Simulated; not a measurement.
A set of 12 reactions (ligand exchange), with CCSD(T)/CBS values in kJ/mol:

```json
{"reaction": "`[OH][Ta]([F])([F])=[S]` + H–F → `[F][Ta]([F])([F])=[S]` + H₂O", "ΔE": "-15.8"}
{"reaction": "`[NH2][Al]([AlH2])[GaH2]` + `CCN` → `CC[NH][AlH2]` + `[NH2][AlH][GaH2]`", "ΔE": "-95.8"}
{"reaction": "`C=[C]([GeH3])[InH2]` + `C[SeH]` → `C[Se][InH2]` + `C=[CH][GeH3]`", "ΔE": "-124.7"}
{"reaction": "`C/C=C/[SiH2]N` + `O[AsH2]` → `N[SiH2][AsH]O` + `C=CC`", "ΔE": "-16.1"}
{"reaction": "`NC[SiH](F)Br` + NH₃ → `NC[SiH](N)F` + HBr", "ΔE": "29.7"}
{"reaction": "`NC[SiH](F)Br` + H–F → `F[SiH](F)Br` + CH₃NH₂", "ΔE": "-148.3"}
{"reaction": "`CN[SiH2]BN` + H₂S → `CN[SiH2]S` + `BN`", "ΔE": "-84.9"}
{"reaction": "`F[Si](F)(S)[GeH3]` + HCl → `F[Si](F)(S)Cl` + GeH₄", "ΔE": "-88.0"}
{"reaction": "`FC1=C[SiH]1[GaH2]` + `O[Si](O)(O)O` → `O[Si](O)(O)[O][GaH2]` + `FC1=C[SiH2]1`", "ΔE": "-78.7"}
{"reaction": "`N[Si](F)(F)S` + HBr → `N[Si](F)(F)Br` + H₂S", "ΔE": "-30.4"}
{"reaction": "`N[Si](F)(F)S` + HCl → `N[Si](F)(F)Cl` + H₂S", "ΔE": "-36.3"}
{"reaction": "`CCSBCl` + H₂Se → `ClB[SeH]` + `CCS`", "ΔE": "17.9"}
```

Calculated with an electronic-structure code (gas phase, PBE0-D4/def2-TZVP geometries, no zero-point term in ΔE). CBS: MP2 limit from def2 TZ/QZ plus the TZ coupled-cluster correction, frozen cores. This one scheme is used for every species. Functionals use def2-TZVPP. B3LYP here is the variant with VWN-RPA as its local correlation; programs differ in this. HSE06 is defined as in plane-wave codes. def2 core potentials past Kr. For As, Br, Ga, Ge, In, Se, Ta outer-core shells are correlated without core-valence functions, which leaves a few kJ/mol of doubt a bond. Scalar relativity is left out up to krypton. Each species was taken in one conformer, which may not be the lowest. Close contacts that the SMILES don't draw, and that count in the energies: Ga···O 2.20 Å in `O[Si](O)(O)[O][GaH2]`.

Q: Give the mean, mean absolute and largest difference (level minus CCSD(T)/CBS, kJ/mol) for: B97M-V, HSE06-D4, ωB97X-V, BLYP, PBE0, B3LYP, r2SCANh, r2SCAN0, CAM-B3LYP, RPA@PBE/def2-TZVPP, CCSD(T)/def2-SVP, SCS-MP2/def2-TZVPP, CCSD/def2-TZVPP, SCS-MP2/def2-QZVPP. (Best estimate.)

A: Computed: 
```
             level  mean  mean absolute  largest
            B97M-V  -2.6            5.8    -14.4
          HSE06-D4   3.8            5.6     14.1
           ωB97X-V  -0.9            2.6     -6.3
              BLYP  -0.9            5.8     17.2
              PBE0   2.5            4.9     15.5
             B3LYP  -2.3            4.5    -13.0
           r2SCANh  -1.9            3.0     -6.8
           r2SCAN0  -2.1            2.9     -7.0
         CAM-B3LYP  -4.0            4.9    -15.1
RPA@PBE/def2-TZVPP   1.2            4.8     14.1
  CCSD(T)/def2-SVP  -0.5            8.0    -24.9
SCS-MP2/def2-TZVPP  -3.0            5.1    -11.8
   CCSD/def2-TZVPP  -0.8            3.0     -7.0
SCS-MP2/def2-QZVPP  -3.4            4.8    -11.2
```

The largest T1 diagnostic in the set is 0.020, for `[F][Ta]([F])([F])=[S]` (customary mark 0.02).

CCSD(T)/CBS is a level of theory with its own doubt, and the functionals carry their triple-zeta basis error, so these figures describe this set and don't rank the functionals.

Wall times of runs on species here (2 to 14 atoms): PBE0-D4/def2-TZVPP single point (41 runs), 0.15 to 14 s each on 2 to 4 threads, plus one NVIDIA H100 GPU for one of the runs; HSE06-D4/def2-TZVPP single point (4 runs), 0.65 to 5.5 s each on 2 threads; wB97X-V/def2-TZVPP single point (41 runs), 0.4 to 51 s each on 2 to 4 threads, plus one NVIDIA H100 GPU for one of the runs; CCSD(T)/def2-QZVPP single point (11 runs), 0.75 to 40 s each on 2 threads, plus one NVIDIA H100 GPU for 2 of the runs; PBE0-D4/def2-TZVP relaxation (41 runs), 0.6 s to 6.5 min each on 2 to 4 threads, plus one NVIDIA H100 GPU for one of the runs; PBE0-D4/def2-TZVP vibrational analysis (40 runs), 0.8 s to 7.5 min each on 2 to 4 threads, plus one NVIDIA H100 GPU for one of the runs. They ran on various AMD EPYC, Arm Neoverse and Intel Xeon processors (where recorded). Some hosts and some GPUs were shared with other jobs. The program was a development build.
